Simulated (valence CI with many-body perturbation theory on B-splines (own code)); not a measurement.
## Lv CIV: electric-dipole lines

Level of theory: valence CI with perturbative core correlation (CI+MBPT): three valence electrons over a frozen Dirac-Fock core [Ne], radial functions for each j: 11 s, 11 p, 10 d, 8 f, 5 g, 2 h, with the one-electron correlation potential Σ1, the two-electron term Σ2, the three-electron term Σ3, Breit, model QED; selected CI, second order for the rest, scaled by the run's own slope (own B-spline code, finite nucleus).

The last digits are not significant, and no measured levels were compared; by estimate large intervals hold to a few tenths of a per cent, small ones and those within an open d or f shell to about a per cent. The start configuration was taken from a lighter ion of the sequence.

Lines 101 to 150 of 568 in falling wavelength, among levels below 13751 eV, chosen from the strongest by gf and those to the six lowest levels. Wavelengths and rates use the calculated energies. Electric multipoles are in the length gauge, E1 and E2 with the static RPA response of the core. Weak lines are less certain than strong ones. Lines between different terms over intervals too small for the method are left out, as are lines whose strength nearly cancels. The highest levels of a list are the least certain.

Levels are named by their leading jj configuration (3d3/2^4 stands for four electrons in 3d with j = 3/2), which in mixed levels can hold well under half, so a name can repeat and another be missing. Letters in brackets count levels of one name in rising energy.

```tsv
λ vac (nm)	Upper	Lower	A (s⁻¹)	S (a.u.) with core polarisation	S without
1.195	(3p3/2 3d3/2 3d5/2) J=1/2 [b]	(3p3/2^2 3d3/2) J=3/2 [b]	4.36e+12	7.33e-03	7.39e-03
1.194	(3p1/2 3d3/2 3d5/2) J=7/2 [a]	(3p1/2 3p3/2 3d3/2) J=5/2 [a]	2.61e+12	1.76e-02	1.77e-02
1.194	(3d3/2^2 3d5/2) J=3/2	(3p3/2 3d3/2^2) J=3/2 [a]	2.16e+12	7.27e-03	7.32e-03
1.194	(3s 3d3/2 3d5/2) J=3/2 [b]	(3s 3p3/2 3d3/2) J=3/2 [b]	1.92e+12	6.46e-03	6.51e-03
1.193	(3p1/2 3d3/2 3d5/2) J=3/2 [a]	(3p1/2 3p3/2 3d3/2) J=3/2 [a]	2.24e+12	7.51e-03	7.57e-03
1.193	(3s 3p3/2 3d5/2) J=5/2 [b]	(3s 3p3/2^2) J=3/2	6.40e+12	3.21e-02	3.24e-02
1.192	(3p1/2 3d3/2 3d5/2) J=1/2	(3p1/2 3p3/2 3d3/2) J=1/2 [a]	3.32e+12	5.55e-03	5.59e-03
1.192	(3s 3d5/2^2) J=1/2	(3s 3p3/2 3d5/2) J=3/2 [b]	4.98e+12	8.32e-03	8.38e-03
1.191	(3s 3p1/2 3d5/2) J=3/2	(3s 3p1/2 3p3/2) J=3/2 [b]	7.32e+11	2.44e-03	2.46e-03
1.191	(3p3/2^2 3d5/2) J=5/2 [b]	(3p3/2^3) J=3/2	7.62e+12	3.81e-02	3.84e-02
1.191	(3s 3d5/2^2) J=5/2	(3s 3p3/2 3d5/2) J=3/2 [a]	1.20e+12	6.01e-03	6.05e-03
1.191	(3p3/2 3d3/2 3d5/2) J=9/2 [b]	(3p3/2^2 3d3/2) J=7/2	6.53e+12	5.44e-02	5.48e-02
1.190	(3p3/2 3d3/2 3d5/2) J=3/2 [b]	(3p3/2^2 3d3/2) J=1/2	3.76e+12	1.25e-02	1.26e-02
1.190	(3s 3d3/2 3d5/2) J=5/2 [a]	(3s 3p3/2 3d3/2) J=3/2 [a]	3.31e+12	1.65e-02	1.66e-02
1.189	(3p1/2 3d3/2 3d5/2) J=5/2 [b]	(3p1/2 3p3/2 3d3/2) J=3/2 [b]	1.94e+12	9.65e-03	9.72e-03
1.188	(3p1/2^2 3d5/2) J=5/2	(3p1/2^2 3p3/2) J=3/2	2.51e+12	1.25e-02	1.26e-02
1.188	(3p1/2 3p3/2 3d5/2) J=3/2 [b]	(3s 3p3/2 3d3/2) J=1/2 [a]	1.96e+12	6.50e-03	6.55e-03
1.188	(3p1/2 3d3/2 3d5/2) J=5/2 [a]	(3p1/2 3p3/2 3d3/2) J=5/2 [a]	1.46e+12	7.22e-03	7.28e-03
1.187	(3s^2 3d5/2) J=5/2	(3s^2 3p3/2) J=3/2	4.15e+12	2.06e-02	2.07e-02
1.186	(3s 3p1/2 3d5/2) J=7/2	(3s 3p1/2 3p3/2) J=5/2	3.66e+12	2.41e-02	2.43e-02
1.185	(3p1/2 3p3/2 3d5/2) J=5/2 [b]	(3p1/2 3p3/2^2) J=3/2	5.61e+12	2.77e-02	2.79e-02
1.184	(3s 3p3/2 3d5/2) J=7/2 [a]	(3s 3p3/2^2) J=5/2	4.95e+12	3.24e-02	3.27e-02
1.183	(3s 3p3/2 3d5/2) J=3/2 [b]	(3s 3p3/2^2) J=1/2	3.25e+12	1.06e-02	1.07e-02
1.183	(3p3/2 3d3/2 3d5/2) J=5/2 [c]	(3p3/2^2 3d3/2) J=3/2 [a]	2.66e+12	1.30e-02	1.31e-02
1.182	(3p1/2 3d3/2 3d5/2) J=7/2 [b]	(3p1/2 3p3/2 3d3/2) J=5/2 [b]	3.12e+12	2.03e-02	2.05e-02
1.181	(3s 3p1/2 3d5/2) J=5/2 [a]	(3s 3p1/2 3p3/2) J=3/2 [a]	3.90e+12	1.90e-02	1.92e-02
1.180	(3s 3d3/2 3d5/2) J=3/2 [a]	(3s 3p3/2 3d3/2) J=1/2 [b]	2.06e+12	6.69e-03	6.74e-03
1.177	(3p1/2 3d3/2 3d5/2) J=3/2 [b]	(3p1/2 3p3/2 3d3/2) J=1/2 [b]	2.33e+12	7.51e-03	7.56e-03
1.176	(3p1/2 3p3/2 3d5/2) J=7/2 [b]	(3p1/2 3p3/2^2) J=5/2	4.77e+12	3.07e-02	3.09e-02
1.176	(3p1/2 3d5/2^2) J=1/2	(3p1/2 3p3/2 3d5/2) J=3/2 [b]	5.23e+12	8.40e-03	8.46e-03
1.174	(3p1/2 3d5/2^2) J=7/2	(3p1/2 3p3/2 3d5/2) J=7/2 [a]	1.74e+12	1.11e-02	1.12e-02
1.173	(3p3/2 3d3/2 3d5/2) J=3/2 [b]	(3p3/2^2 3d3/2) J=3/2 [a]	2.19e+12	6.98e-03	7.03e-03
1.171	(3p1/2 3d5/2^2) J=3/2	(3p1/2 3p3/2 3d5/2) J=3/2 [a]	4.03e+12	1.28e-02	1.29e-02
1.169	(3p1/2 3d5/2^2) J=9/2	(3p1/2 3p3/2 3d5/2) J=9/2	1.71e+12	1.35e-02	1.36e-02
1.169	(3p1/2 3d5/2^2) J=5/2	(3p1/2 3p3/2 3d5/2) J=5/2 [a]	4.09e+12	1.93e-02	1.95e-02
1.164	(3s 3d5/2^2) J=5/2	(3s 3p3/2 3d5/2) J=5/2 [a]	4.95e+12	2.31e-02	2.33e-02
1.163	(3s 3p1/2 3d5/2) J=5/2 [b]	(3s 3p1/2 3p3/2) J=5/2	6.89e+11	3.21e-03	3.24e-03
1.163	(3s 3d3/2 3d5/2) J=9/2	(3s 3p3/2 3d3/2) J=7/2	3.76e+12	2.92e-02	2.94e-02
1.162	(3s 3d5/2^2) J=3/2	(3s 3p3/2 3d5/2) J=3/2 [a]	2.93e+12	9.07e-03	9.14e-03
1.159	(3s 3p1/2 3d5/2) J=3/2	(3s 3p1/2 3p3/2) J=5/2	7.22e+10	2.22e-04	2.24e-04
1.153	(3s 3d5/2^2) J=9/2	(3s 3p3/2 3d5/2) J=9/2	2.18e+12	1.65e-02	1.67e-02
1.144	(3s 3p3/2 3d5/2) J=7/2 [b]	(3s 3p3/2^2) J=5/2	1.70e+12	1.00e-02	1.01e-02
1.128	(3s 3p1/2 3d5/2) J=5/2 [b]	(3s 3p1/2 3p3/2) J=3/2 [a]	5.14e+09	2.18e-05	2.20e-05
1.124	(3s 3p1/2 3d5/2) J=3/2	(3s 3p1/2 3p3/2) J=3/2 [a]	2.76e+11	7.75e-04	7.81e-04
0.7668	(3s 3p1/2 4p3/2) J=3/2 [b]	(3s 3p1/2 4s) J=1/2 [b]	2.76e+13	2.45e-02	2.46e-02
0.7656	(3s 3p1/2 4p3/2) J=1/2	(3s 3p1/2 4s) J=1/2 [b]	4.12e+13	1.83e-02	1.83e-02
0.7639	(3s 3p1/2 4d3/2) J=3/2 [b]	(3s 3p1/2 4p1/2) J=1/2 [b]	2.52e+13	2.22e-02	2.22e-02
0.7639	(3p1/2^2 4p3/2) J=3/2	(3p1/2^2 4s) J=1/2	4.70e+13	4.14e-02	4.15e-02
0.7629	(3s 3p1/2 4d3/2) J=1/2	(3s 3p1/2 4p1/2) J=1/2 [b]	3.89e+13	1.71e-02	1.71e-02
0.7581	(3s 3p1/2 4p3/2) J=5/2	(3s 3p1/2 4s) J=3/2	4.99e+13	6.44e-02	6.45e-02
```

Time and hardware: a run of the calculation behind this needed 74 s on one thread of Arm Neoverse V1. The host was shared, so the time is rough.
